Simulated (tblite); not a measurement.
C$_{5}$H$_{15}$N$_{2}$Si, charge -1, singlet, at a GFN2-xTB geometry (a state made from the parent by changing its charge); GFN1-xTB with ALPB(water) run with tblite.

Input for tblite:
```
$ tblite run mol.xyz --method gfn1 --charge -1 --spin 0 --alpb water --json tblite.json --no-restart

# file mol.xyz
23

C      2.29618440    -1.76606014    -0.47763372
N      0.91914744    -1.41160923    -0.34858901
Si     0.36712297     0.10767999    -0.00712792
C      0.96323174     1.60038230    -1.08888956
C      0.64355278     0.83646948     1.78734513
N     -1.38004612     0.07099562    -0.26720564
C     -2.13866191     1.23304123     0.05475740
C     -2.04811734    -1.12876322     0.11965152
H      2.36682378    -2.78863450    -0.87933118
H      2.87310816    -1.11234416    -1.15891742
H      2.84506939    -1.76258222     0.48383413
H      2.02839579     1.47636324    -1.27434198
H      0.83170217     2.58144812    -0.63537066
H      0.46877905     1.60895134    -2.05679259
H      1.70425429     0.94893872     2.00778353
H      0.23421134     0.15389324     2.53105988
H      0.17454430     1.80750688     1.94527015
H     -2.34818346     1.33069090     1.13959641
H     -1.60315891     2.12202650    -0.26908459
H     -3.11537615     1.21085083    -0.45706184
H     -2.29316955    -1.14988648     1.19928929
H     -2.99394630    -1.24538605    -0.43303819
H     -1.38362305    -1.95547870    -0.10392647
```

Output, abridged:

```
xTB calculator
 | screened Coulomb repulsion
 | Coulomb electrostatics
 |  * isotropic Klopman-Ohno-Mataga-Nishimoto electrostatics
 |  * onsite third-order electrostatics
 | DFT-D3(BJ) dispersion correction
 | Interactions (3)
 | [1] alpb/gbsa reaction field model
 | [2] cds contribution to solvation
 | [3] empirical free energy shift and standard state/solvent correction

halogen bonding energy    0.0000000000000E+00 Eh
repulsion energy          3.2932267153197E-01 Eh
dispersion energy        -1.0664515066600E-02 Eh
interaction energy        1.7040703596646E-03 Eh
number of electrons       5.0000000000000E+01 e
integral cutoff           2.8146159136829E+01 bohr

------------------------------------------------------------
  cycle        total energy    energy error   density error
------------------------------------------------------------
      1     -27.03087974342  -2.7351242E+01   6.0212116E-01
      2     -27.20260245024  -1.7172271E-01   3.3607297E-01
      3     -27.20359219509  -9.8974485E-04   9.0186668E-02
      4     -27.20471262244  -1.1204273E-03   1.0480519E-02
      5     -27.20514490755  -4.3228511E-04   2.4281683E-03
      6     -27.20517609282  -3.1185275E-05   6.5019549E-04
      7     -27.20517771298  -1.6201608E-06   1.4845216E-04
      8     -27.20517775801  -4.5023839E-08   5.6105119E-05
      9     -27.20517777251  -1.4499026E-08   5.3704244E-06
------------------------------------------------------------

electronic energy        -2.7525539999332E+01 Eh
total energy             -2.7205177772507E+01 Eh

Post processing:
 | Mayer-Wiberg bond orders

[Info] JSON dump of results written to 'tblite.json'
```
